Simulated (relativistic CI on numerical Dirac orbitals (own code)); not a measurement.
## What each ingredient does to the levels of Md LXIII

Base calculation: Dirac-Coulomb-Breit CI, KLI orbitals optimised for each configuration, QED by a radiative potential, unscaled Slater integrals.

Configurations in the expansion (outside the closed core [Ar] 3d10): 4s²4p⁶4d³, 4s²4p⁶4d²4f, 4s²4p⁵4d⁴, 4s²4p⁵4d³4f, 4s4p⁶4d⁴, 4s4p⁶4d³4f, 4s²4p⁶4d4f5s, 4s²4p⁶4d²5s, 4s²4p⁶4d²5p, 4s²4p⁵4d³5s, 4p⁶4d⁴4f, 4s²4p⁶4d²5f, 4s4p⁶4d²4f5s, 4s²4p⁶4d5s5p, 4s²4p⁶4d²6s, 4s²4p⁶4d²6p, 4s²4p⁶4d²6f, 4s²4p⁶4d²7p, 4s²4p⁶4d4f², 4s²4p⁶4f³, 4s²4p⁵4d4f³, 4s4p⁶4d4f³, 4s²4p⁶4f²5s, 4p⁶4d⁵, 4p⁵4d⁶, 4p⁵4d⁵4f, 4s²4p⁶4d5s², 4s²4p⁶4f5s², 4s²4p⁵4d4f5s², 4s4p⁶4d4f5s². Double excitations out of closed p, d and f shells are left out; levels of such configurations are missing from the list, as are those of other unlisted configurations, and high levels can miss mixing partners. These lack a partner that the ground configuration has and come out too high: 4s²4p⁶4d²5p, 4s²4p⁵4d³5s, 4s²4p⁶4d²5f, 4s²4p⁶4d²6s, 4s²4p⁶4d²6p.

Variants: (1) valence Slater integrals scaled by 0.9; (2) only the first configuration. Shifts of the energy above 4s²4p⁶4d³ ²D3/2, in eV, for the lowest level and the first level of each name with at least 55 % of one term (blank where a level changes its place among those of its configuration and J or its character, or is not in the variant):

```json
{"Level": "4s²4p⁶4d³ ²D3/2", "Base": "0.000", "Δ(1)": "0.000", "Δ(2)": "0.000"}
{"Level": "4s²4p⁶4d³ ⁴F5/2", "Base": "89.205", "Δ(1)": "+0.593", "Δ(2)": "+0.031"}
{"Level": "4s²4p⁶4d³ ⁴P1/2", "Base": "96.237", "Δ(1)": "-0.109", "Δ(2)": "+0.200"}
{"Level": "4s²4p⁶4d³ ⁴F7/2", "Base": "183.958", "Δ(1)": "+0.607", "Δ(2)": "+0.054"}
{"Level": "4s²4p⁶4d³ ²P1/2", "Base": "192.225", "Δ(1)": "-0.174", "Δ(2)": "+0.125"}
{"Level": "4s²4p⁶4d³ ²H11/2", "Base": "193.262", "Δ(1)": "-0.339", "Δ(2)": "+0.264"}
{"Level": "4s²4p⁶4d³ ²F7/2", "Base": "198.607", "Δ(1)": "-0.843", "Δ(2)": "+0.414"}
{"Level": "4s²4p⁶4d²4f ⁴I°9/2", "Base": "401.483", "Δ(1)": "+0.722", "Δ(2)": ""}
{"Level": "4s²4p⁵4d⁴ ²K°15/2", "Base": "457.425", "Δ(1)": "+0.666", "Δ(2)": ""}
```

At this charge energies of transitions that change n are usually good to better than 1 %, and those within a shell (Δn = 0) to a few per cent.

Ionisation energy from the two ground configurations alone: base 4193.49 eV. The NIST ASD value (theoretical) is 4194 eV.

LS names give the leading component of a level, which can be under half, so a name can repeat, a term be missing and a line seem to break the LS rules.

Time and hardware: 3 timed runs behind this took 0.07 to 15 s of wall time each, on one thread of Intel Xeon Platinum 8375C (Ice Lake). The hosts were shared, so the times are rough.
